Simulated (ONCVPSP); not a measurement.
## PBE ONCV dataset for americium (Am), scalar-relativistic all-electron reference.

Input for ONCVPSP 4.0.1:

```
# ATOM AND REFERENCE CONFIGURATION
# atsym  z   nc   nv     iexc    psfile
  Am 95.00   14    3        4      upf
#
#   n    l    f
    1    0    2.00
    2    0    2.00
    2    1    6.00
    3    0    2.00
    3    1    6.00
    3    2   10.00
    4    0    2.00
    4    1    6.00
    4    2   10.00
    4    3   14.00
    5    0    2.00
    5    1    6.00
    5    2   10.00
    5    3    7.00
    6    0    2.00
    6    1    6.00
    7    0    2.00
#
# PSEUDOPOTENTIAL AND OPTIMIZATION
# lmax
    2
#
#   l,   rc,      ep,       ncon, nbas, qcut
    0    2.55    0.00    5    8    4.50
    1    1.65    0.00    4    9    5.50
    2    2.55    0.25    4    8    3.80
#
# LOCAL POTENTIAL
# lloc, lpopt,  rc(5),   dvloc0
    4    5    1.60    3.00
#
# VANDERBILT-KLEINMAN-BYLANDER PROJECTORs
# l, nproj, debl
    0    2    1.30
    1    2    0.90
    2    3    0.40
#
# MODEL CORE CHARGE
# icmod, fcfact, rcfact
    0    0.00    0.00
#
# LOG DERIVATIVE ANALYSIS
# epsh1, epsh2, depsh
   -3.00    5.00    0.02
#
# OUTPUT GRID
# rlmax, drl
    6.00    0.01
#
# TEST CONFIGURATIONS
# ncnf
    4
# nvcnf
#   n    l    f
    3
    6    0    2.00
    6    1    6.00
    7    0    1.00
#
    3
    6    0    2.00
    6    1    6.00
    7    0    0.00
#
    3
    6    0    2.00
    6    1    6.00
    7    0    1.50
#
    4
    6    0    2.00
    6    1    6.00
    7    0    0.00
    6    2    1.00
#
```

Command:

```bash
oncvpsp.x < Am.dat > Am.out
```

The program printed (shortened: citation, most of the input echo, consistency checks and plot data are left out):

```
ONCVPSP  (Optimized Norm-Conservinng Vanderbilt PSeudopotential)
scalar-relativistic version 4.0.1

#   n    l    f        energy (Ha)
    1    0    2.00    -4.6179711E+03
    2    0    2.00    -8.7412183E+02
    2    1    6.00    -7.1690871E+02
    3    0    2.00    -2.2294183E+02
    3    1    6.00    -1.7967578E+02
    3    2   10.00    -1.4419503E+02
    4    0    2.00    -5.7841969E+01
    4    1    6.00    -4.3740268E+01
    4    2   10.00    -3.0255123E+01
    4    3   14.00    -1.6194829E+01
    5    0    2.00    -1.2978923E+01
    5    1    6.00    -8.5539435E+00
    5    2   10.00    -4.0851212E+00
    5    3    7.00    -9.2959129E-02
    6    0    2.00    -1.8677678E+00
    6    1    6.00    -8.4007027E-01
    7    0    2.00    -1.4248100E-01

Reference configufation results
  iterations    35
  all-electron total energy (Ha)   -3.03904224D+04

Begin loop to  construct optimized pseudo wave functions
and semi-local pseudopoentials for all angular momenta

Calculating optimized projector #   1

 for l=   0

    Fraction of norm inside rc  0.985236
    Optimizing pswf for qcut=   4.50 a_B^-1,  ecut=  10.12 Ha
    Residual kinetic energy error=  1.48D-04 Ha

    Energy error per electron        Cutoff
         Ha          eV             Ha
         0.01000     0.27211        5.51
         0.00100     0.02721        8.35
         0.00010     0.00272       12.71
         0.00001     0.00027       25.33

Calculating optimized projector #   2

 for l=   0

    Fraction of norm inside rc  0.115355
    Optimizing pswf for qcut=   4.50 a_B^-1,  ecut=  10.12 Ha
    Residual kinetic energy error=  1.27D-04 Ha

    Energy error per electron        Cutoff
         Ha          eV             Ha
         0.01000     0.27211        2.72
         0.00100     0.02721        7.90
         0.00010     0.00272       10.94
         0.00001     0.00027       27.51

   Wellstate for l =  1  n =  7
     eigenvalue =   0.0599
     asymptotic potential =   0.5599
     half-point radius =  7.8224

Calculating optimized projector #   1

 for l=   1

    Fraction of norm inside rc  0.476793
    Optimizing pswf for qcut=   5.50 a_B^-1,  ecut=  15.10 Ha
    Residual kinetic energy error=  8.78D-04 Ha

    Energy error per electron        Cutoff
         Ha          eV             Ha
         0.01000     0.27211       10.86
         0.00100     0.02721       14.88
         0.00010     0.00272       59.78
         0.00001     0.00027       98.55

Calculating optimized projector #   2

 for l=   1

    Fraction of norm inside rc  0.049796
    Optimizing pswf for qcut=   5.50 a_B^-1,  ecut=  15.10 Ha
    Residual kinetic energy error=  1.80D-04 Ha

    Energy error per electron        Cutoff
         Ha          eV             Ha
         0.01000     0.27211        4.40
         0.00100     0.02721       12.15
         0.00010     0.00272       18.57
         0.00001     0.00027      109.60

WARNING wellstate: moderately localized bound state found for n= 6 l=  2
WARNING scattering state with energy  0.05000000
WARNING will be used for the first projector

   Wellstate for l =  2  n =  7
     eigenvalue =   0.0500
     asymptotic potential =   0.5500
     half-point radius = 28.1118

   Wellstate for l =  2  n =  7
     eigenvalue =   0.4500
     asymptotic potential =   0.9500
     half-point radius =  6.0585

   Wellstate for l =  2  n =  8
     eigenvalue =   0.8500
     asymptotic potential =   1.3500
     half-point radius =  7.0620

Calculating optimized projector #   1

 for l=   2

    Fraction of norm inside rc  0.057472
    Optimizing pswf for qcut=   3.80 a_B^-1,  ecut=   7.21 Ha
    Residual kinetic energy error=  2.72D-06 Ha

    Energy error per electron        Cutoff
         Ha          eV             Ha
         0.01000     0.27211        2.35
         0.00100     0.02721        4.05
         0.00010     0.00272        5.43
         0.00001     0.00027        6.70

Calculating optimized projector #   2

 for l=   2

    Fraction of norm inside rc  0.225664
    Optimizing pswf for qcut=   3.80 a_B^-1,  ecut=   7.21 Ha
    Residual kinetic energy error=  2.90D-05 Ha

    Energy error per electron        Cutoff
         Ha          eV             Ha
         0.01000     0.27211        3.96
         0.00100     0.02721        5.39
         0.00010     0.00272        6.74
         0.00001     0.00027        9.69

Calculating optimized projector #   3

 for l=   2

    Fraction of norm inside rc  0.123657
    Optimizing pswf for qcut=   3.80 a_B^-1,  ecut=   7.21 Ha
    Residual kinetic energy error=  4.10D-05 Ha

    Energy error per electron        Cutoff
         Ha          eV             Ha
         0.01000     0.27211        4.07
         0.00100     0.02721        5.51
         0.00010     0.00272        6.92
         0.00001     0.00027       11.48

Construct Vanderbilt / Kleinmman-Bylander projectors

B matrix Hermiticity error, ll=   0
   1   2    1.7022E-04

  Orthonormal projector coefficients  5.3953E+00  9.2238E-01

B matrix Hermiticity error, ll=   1
   1   2    7.1501E-05

  Orthonormal projector coefficients  5.8635E+00  1.3891E+00

B matrix Hermiticity error, ll=   2
   1   2   -9.4510E-06
   1   3    1.6267E-05
   2   3    1.9515E-05

  Orthonormal projector coefficients  5.1325E+00  2.0459E+00  3.0037E-01

Pseudoatom total energy  -30.232954

Diagnostic tests using Vanderbilt-Kleinman-Bylander pseudopotentials
  1 or more projectors used as specified by nproj input data

   l    rcore       rmatch      e in        delta e   norm test  slope test

   0   2.5599188   2.6376435  -1.8677678   0.0000010   1.0001619   1.0001483
   0   2.5599188   2.6376435  -0.1424810   0.0000006   1.0000206   1.0000164

   1   1.6541451   1.7043685  -0.8400703  -0.0000061   1.0001073   1.0001397
   1   1.6541451   1.7043685   0.0599297   0.0000046   1.0002830   1.0002830

   2   2.5599188   2.6376435   0.0500000   0.0000012   1.0000822   1.0000822
   2   2.5599188   2.6376435   0.4500000   0.0000010   1.0001231   1.0001231
   2   2.5599188   2.6376435   0.8500000   0.0000007   1.0001700   1.0001700

 Testing for bound ghosts
   n   l    E NL Schr. Eq   E Basis Diag.   E Cutoff

   1   0       -1.867767       -1.867761     40.56
   2   0       -0.142480       -0.131802     40.56

   2   1       -0.840076       -0.839038    144.03

   3   2       -0.043199       -0.033558     67.56

 Testing for highly-localized positive-energy ghosts
       l    <radius>/rc     E Basis Diag.   E Cutoff

       0        0.814434        3.152721     40.56  WARNING - GHOST(+)

Test configuration 0

   n   l     f        eae           eps        diff
   1   0  2.0000-4617.97114484
   2   0  2.0000 -874.12183185
   2   1  6.0000 -716.90870988
   3   0  2.0000 -222.94182834
   3   1  6.0000 -179.67577888
   3   2 10.0000 -144.19502861
   4   0  2.0000  -57.84196887
   4   1  6.0000  -43.74026763
   4   2 10.0000  -30.25512261
   4   3 14.0000  -16.19482885
   5   0  2.0000  -12.97892334
   5   1  6.0000   -8.55394352
   5   2 10.0000   -4.08512119
   5   3  7.0000   -0.09295913
   6   0  2.0000   -1.86776782   -1.86776684    9.76D-07
   6   1  6.0000   -0.84007027   -0.84007640   -6.12D-06
   7   0  2.0000   -0.14248100   -0.14248043    5.68D-07

    Total energies and differences
      AE_ref= -3.03904224D+04  AE_tst= -3.03904224D+04  dif=  0.00D+00
      PS_ref= -3.02329540D+01  PS_tst= -3.02329540D+01  dif=  3.55D-15
      PSP excitation error= -3.55D-15

Test configuration 1

   n   l     f        eae           eps        diff
   1   0  2.0000-4618.20201484
   2   0  2.0000 -874.35166098
   2   1  6.0000 -717.13857412
   3   0  2.0000 -223.17071999
   3   1  6.0000 -179.90466901
   3   2 10.0000 -144.42394926
   4   0  2.0000  -58.07100566
   4   1  6.0000  -43.96932587
   4   2 10.0000  -30.48417082
   4   3 14.0000  -16.42377823
   5   0  2.0000  -13.20805925
   5   1  6.0000   -8.78331328
   5   2 10.0000   -4.31496835
   5   3  7.0000   -0.32360477
   6   0  2.0000   -2.10064463   -2.11487868   -1.42D-02
   6   1  6.0000   -1.07297196   -1.08366501   -1.07D-02
   7   0  1.0000   -0.33198694   -0.33304230   -1.06D-03

    Total energies and differences
      AE_ref= -3.03904224D+04  AE_tst= -3.03901875D+04  dif=  2.35D-01
      PS_ref= -3.02329540D+01  PS_tst= -2.99972975D+01  dif=  2.36D-01
      PSP excitation error= -7.27D-04

Test configuration 2

   n   l     f        eae           eps        diff
   1   0  2.0000-4618.47040892
   2   0  2.0000 -874.61854789
   2   1  6.0000 -717.40550057
   3   0  2.0000 -223.43631164
   3   1  6.0000 -180.17025589
   3   2 10.0000 -144.68957871
   4   0  2.0000  -58.33676265
   4   1  6.0000  -44.23510238
   4   2 10.0000  -30.74992767
   4   3 14.0000  -16.68940170
   5   0  2.0000  -13.47382643
   5   1  6.0000   -9.04933768
   5   2 10.0000   -4.58150924
   5   3  7.0000   -0.58997713
   6   0  2.0000   -2.37007520   -2.40216487   -3.21D-02
   6   1  6.0000   -1.34045062   -1.36393707   -2.35D-02

    Total energies and differences
      AE_ref= -3.03904224D+04  AE_tst= -3.03897511D+04  dif=  6.71D-01
      PS_ref= -3.02329540D+01  PS_tst= -2.95589801D+01  dif=  6.74D-01
      PSP excitation error= -2.63D-03

Test configuration 3

   n   l     f        eae           eps        diff
   1   0  2.0000-4618.08130634
   2   0  2.0000 -874.23153452
   2   1  6.0000 -717.01842950
   3   0  2.0000 -223.05110958
   3   1  6.0000 -179.78505976
   3   2 10.0000 -144.30432321
   4   0  2.0000  -57.95131879
   4   1  6.0000  -43.84962821
   4   2 10.0000  -30.36447927
   4   3 14.0000  -16.30414076
   5   0  2.0000  -13.08833029
   5   1  6.0000   -8.66346231
   5   2 10.0000   -4.19486919
   5   3  7.0000   -0.20319894
   6   0  2.0000   -1.97899668   -1.98558919   -6.59D-03
   6   1  6.0000   -0.95150330   -0.95651936   -5.02D-03
   7   0  1.5000   -0.23405390   -0.23461763   -5.64D-04

    Total energies and differences
      AE_ref= -3.03904224D+04  AE_tst= -3.03903286D+04  dif=  9.38D-02
      PS_ref= -3.02329540D+01  PS_tst= -3.01389666D+01  dif=  9.40D-02
      PSP excitation error= -2.05D-04

Test configuration 4

   n   l     f        eae           eps        diff
   1   0  2.0000-4618.16758416
   2   0  2.0000 -874.31571348
   2   1  6.0000 -717.10260338
   3   0  2.0000 -223.13564046
   3   1  6.0000 -179.86960045
   3   2 10.0000 -144.38869748
   4   0  2.0000  -58.03593854
   4   1  6.0000  -43.93421283
   4   2 10.0000  -30.44900634
   4   3 14.0000  -16.38871267
   5   0  2.0000  -13.17261261
   5   1  6.0000   -8.74752183
   5   2 10.0000   -4.27821626
   5   3  7.0000   -0.28621042
   6   0  2.0000   -2.06062915   -2.06724278   -6.61D-03
   6   1  6.0000   -1.03578250   -1.03974135   -3.96D-03
   6   2  1.0000   -0.22328853   -0.22305037    2.38D-04

    Total energies and differences
      AE_ref= -3.03904224D+04  AE_tst= -3.03901000D+04  dif=  3.22D-01
      PS_ref= -3.02329540D+01  PS_tst= -2.99117530D+01  dif=  3.21D-01
      PSP excitation error=  1.19D-03
```

The run took about 9 s on one core of a shared server CPU.
